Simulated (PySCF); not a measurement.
Ho(III) with different ligands

Computed with PySCF 2.14.0, PBE0, def2-SVP on the ligands, density fitting, scalar-relativistic core potentials, no spin-orbit coupling, vacuum. The metal has lcecp-1-SVP with ECP56. Each complex is relaxed within the symmetry of a template of the same shape. Distances are means of the shortest metal–ligand contacts, charges and spins Mulliken's; removal energies are rigid, with the ligand's formal charge and no counterpoise, so too large; for an anion taken off a cation in vacuum most of it is the attraction of opposite charges, and multiply charged cations can part far more cheaply with an electron moved from ligand to metal. lcecp potentials hold a fixed number of 4f electrons in the core, out of states, spins and gaps. Ligands: MeCN acetonitrile.

```
     complex  point group  M–first ligand (Å)  charge on M (e)  removal of one first-named ligand (eV)  strongest infrared band, degenerate modes summed (cm⁻¹)  unstable modes (below −25 cm⁻¹)
[Ho(H2CO)]3+          C2v               2.051             2.43                                    6.60                                                     1435                                0
 [Ho(H2O)]3+          C2v               2.157             2.54                                    5.32                                                     3380                                0
 [Ho(HCN)]3+          C∞v               2.192             2.49                                    5.94                                                     2141                                0
 [Ho(NH3)]3+          C3v               2.298             2.46                                    5.93                                                     3278                                0
 [Ho(PH3)]3+          C3v               2.886             2.27                                    5.90                                                        –                                0
```

Problem. What does the calculation give for [Ho(MeCN)]3+?

Solution. point group: C3v, M–first ligand (Å): 2.110, charge on M (e): 2.33, removal of one first-named ligand (eV): 7.82, unstable modes (below −25 cm⁻¹): 0.
```xyz
7

Ho    0.0000    0.0000   -0.4249
N     0.0000    0.0000    1.6854
C    -0.0001    0.0000    2.8750
C    -0.0001    0.0000    4.2726
H    -1.0502    0.0000    4.6548
H     0.5250   -0.9094    4.6548
H     0.5250    0.9094    4.6548
```

One start shape was tried for each, so a minimum needn't be the lowest isomer.

Time and hardware: 24 timed runs behind this (inputs of 4 to 7 atoms) took 0.1 to 43 s of wall time each (median 8.3 s), on 2 threads of various Arm Neoverse and Intel Xeon processors. The hosts were shared, so the times are rough.
